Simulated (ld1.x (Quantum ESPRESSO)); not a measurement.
plutonium (Pu) TM: all-electron and pseudo phase curves

* Element: Pu
* Generator: ld1.x (Quantum ESPRESSO) 7.5
* Type: norm-conserving Troullier–Martins (Kleinman–Bylander form)
* Functional: PBE
* Relativity: scalar-relativistic
* Frozen core: [Xe] 4f14 5d10
* Valence charge: 16
* Reference configuration: 5f5 6s2 6p6 6d1 7s2 7p0
* Partial waves: 6s (bound): rc 2.35 bohr; 6p (bound): rc 2.85 bohr; 6d (bound): rc 2.65 bohr; 5f (bound): rc 1.55 bohr
* Local potential: all-electron potential smoothed inside 2.55 bohr (lloc = -1)
* Core correction: a·sin(br)/r model core inside 1.50 bohr

Occupied shells without a wave of their own: 7s. They enter only through the test configuration that unscreens the potential, and ld1.x also counts them in the model core charge.

The phase is arctan(r·u′/u) with u = r·R(r), unwrapped; energies in Ry, scanned from -6 to 5 Ry. A pole is an energy at which the radial function vanishes at the test radius. The pseudo phase is shifted by a multiple of π to meet the all-electron one at the reference energy, and phase errors are pseudo minus all-electron; the curves can meet again beyond the range given. Levels narrower than the energy grid can be missing from the lists of poles.

```
channel  radius (bohr)  reference energy (Ry)  poles, all-electron  poles, pseudo  unbroken range about the reference energy with phases within 0.05 rad  phase error 1 Ry above the reference energy (rad)
      s           3.08                  -3.82          -3.79, 2.08    -3.79, 2.90                                                             below -0.9                                             +0.002
      p           3.08                  -1.81          -1.64, 3.83    -1.64, 3.68                                                              below 0.8                                             +0.002
      d           3.08                  -0.16                 0.73           0.73                                                              below 2.4                                             -0.003
      f           3.08                  -0.38          -0.31, 3.67    -0.30, 4.09                                                              below 1.1                                             +0.014
```

The potential misses its own reference levels by up to 0.6 eV. ld1.x takes every shell without a wave as core, so the model core holds the 7s electrons as well and exchange and correlation see them twice. This cancels in the reference configuration, but the file is broken for other ones, and its errors say nothing about a proper core correction.

Phases in the s channel:

```json
{"E (Ry)": "-6.00", "all-electron": "1.424", "pseudo": "1.424"}
{"E (Ry)": "-5.74", "all-electron": "1.420", "pseudo": "1.420"}
{"E (Ry)": "-5.48", "all-electron": "1.415", "pseudo": "1.415"}
{"E (Ry)": "-5.22", "all-electron": "1.409", "pseudo": "1.409"}
{"E (Ry)": "-4.96", "all-electron": "1.402", "pseudo": "1.402"}
{"E (Ry)": "-4.70", "all-electron": "1.393", "pseudo": "1.394"}
{"E (Ry)": "-4.44", "all-electron": "1.381", "pseudo": "1.382"}
{"E (Ry)": "-4.18", "all-electron": "1.358", "pseudo": "1.359"}
{"E (Ry)": "-3.92", "all-electron": "1.204", "pseudo": "1.206"}
{"E (Ry)": "-3.66", "all-electron": "-1.697", "pseudo": "-1.696"}
{"E (Ry)": "-3.40", "all-electron": "-1.742", "pseudo": "-1.741"}
{"E (Ry)": "-3.14", "all-electron": "-1.763", "pseudo": "-1.761"}
{"E (Ry)": "-2.88", "all-electron": "-1.779", "pseudo": "-1.777"}
{"E (Ry)": "-2.62", "all-electron": "-1.796", "pseudo": "-1.794"}
{"E (Ry)": "-2.36", "all-electron": "-1.815", "pseudo": "-1.811"}
{"E (Ry)": "-2.10", "all-electron": "-1.838", "pseudo": "-1.832"}
{"E (Ry)": "-1.84", "all-electron": "-1.867", "pseudo": "-1.858"}
{"E (Ry)": "-1.58", "all-electron": "-1.903", "pseudo": "-1.890"}
{"E (Ry)": "-1.32", "all-electron": "-1.954", "pseudo": "-1.933"}
{"E (Ry)": "-1.06", "all-electron": "-2.028", "pseudo": "-1.992"}
{"E (Ry)": "-0.80", "all-electron": "-2.148", "pseudo": "-2.080"}
{"E (Ry)": "-0.54", "all-electron": "-2.367", "pseudo": "-2.223"}
{"E (Ry)": "-0.28", "all-electron": "-2.813", "pseudo": "-2.480"}
{"E (Ry)": "-0.02", "all-electron": "-3.527", "pseudo": "-2.961"}
{"E (Ry)": "0.24", "all-electron": "-4.060", "pseudo": "-3.602"}
{"E (Ry)": "0.50", "all-electron": "-4.323", "pseudo": "-4.050"}
{"E (Ry)": "0.76", "all-electron": "-4.463", "pseudo": "-4.289"}
{"E (Ry)": "1.02", "all-electron": "-4.549", "pseudo": "-4.423"}
{"E (Ry)": "1.28", "all-electron": "-4.606", "pseudo": "-4.507"}
{"E (Ry)": "1.54", "all-electron": "-4.649", "pseudo": "-4.565"}
{"E (Ry)": "1.80", "all-electron": "-4.683", "pseudo": "-4.607"}
{"E (Ry)": "2.06", "all-electron": "-4.710", "pseudo": "-4.640"}
{"E (Ry)": "2.32", "all-electron": "-4.735", "pseudo": "-4.667"}
{"E (Ry)": "2.58", "all-electron": "-4.758", "pseudo": "-4.689"}
{"E (Ry)": "2.84", "all-electron": "-4.780", "pseudo": "-4.708"}
{"E (Ry)": "3.10", "all-electron": "-4.802", "pseudo": "-4.726"}
{"E (Ry)": "3.36", "all-electron": "-4.826", "pseudo": "-4.742"}
{"E (Ry)": "3.62", "all-electron": "-4.852", "pseudo": "-4.757"}
{"E (Ry)": "3.88", "all-electron": "-4.883", "pseudo": "-4.773"}
{"E (Ry)": "4.14", "all-electron": "-4.923", "pseudo": "-4.788"}
{"E (Ry)": "4.40", "all-electron": "-4.975", "pseudo": "-4.804"}
{"E (Ry)": "4.66", "all-electron": "-5.052", "pseudo": "-4.821"}
{"E (Ry)": "4.92", "all-electron": "-5.178", "pseudo": "-4.840"}
```

The calculation behind this took 2.9 s on one thread (processor not recorded).
